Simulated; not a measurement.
Mulliken charges of `C[BH][SnH2][Cl]` from r2SCAN/def2-TZVPP (PBE0-D4/def2-TZVP geometry).

```json
{"atom": "C1", "x (Å)": "-1.466", "y (Å)": "0.901", "z (Å)": "-0.145", "charge (e)": "-0.180"}
{"atom": "B2", "x (Å)": "-0.613", "y (Å)": "-0.377", "z (Å)": "-0.314", "charge (e)": "-0.078"}
{"atom": "Sn3", "x (Å)": "1.516", "y (Å)": "-0.524", "z (Å)": "0.415", "charge (e)": "0.674"}
{"atom": "Cl4", "x (Å)": "2.481", "y (Å)": "-2.454", "z (Å)": "-0.519", "charge (e)": "-0.425"}
{"atom": "H5", "x (Å)": "-1.147", "y (Å)": "1.620", "z (Å)": "0.610", "charge (e)": "0.065"}
{"atom": "H6", "x (Å)": "-1.354", "y (Å)": "1.404", "z (Å)": "-1.123", "charge (e)": "0.077"}
{"atom": "H7", "x (Å)": "-2.537", "y (Å)": "0.703", "z (Å)": "-0.049", "charge (e)": "0.085"}
{"atom": "H8", "x (Å)": "-1.046", "y (Å)": "-1.322", "z (Å)": "-0.903", "charge (e)": "0.025"}
{"atom": "H9", "x (Å)": "1.689", "y (Å)": "-0.742", "z (Å)": "2.102", "charge (e)": "-0.120"}
{"atom": "H10", "x (Å)": "2.561", "y (Å)": "0.740", "z (Å)": "-0.070", "charge (e)": "-0.122"}
```

By hand: the dipole of these point charges (1 e Å = 4.8032 D).

Σ q r = (-0.657, 0.796, 0.234) e Å, of length 1.058 e Å = 5.08 D.

How does the dipole of the full density compare? (An estimate is asked.)

The calculation gave: (-0.611, 0.616, 0.110) e Å, 4.20 D; the point charges give 1.21 times that, at 8° from its direction.

Point charges leave out the atoms' own dipoles, such as those of lone pairs, and Mulliken's split depends on the basis, so the two needn't agree.

Wall-clock times of runs on this molecule (10 atoms): PBE0-D4/def2-TZVPP single point, 1.6 s; PBE0-D4/def2-TZVP relaxation, 66 s; PBE0-D4/def2-TZVP vibrational analysis, 73 s. They ran on 4 threads of Intel Xeon 6975P-C. The hosts were shared, so the times are rough. The program was a development build.
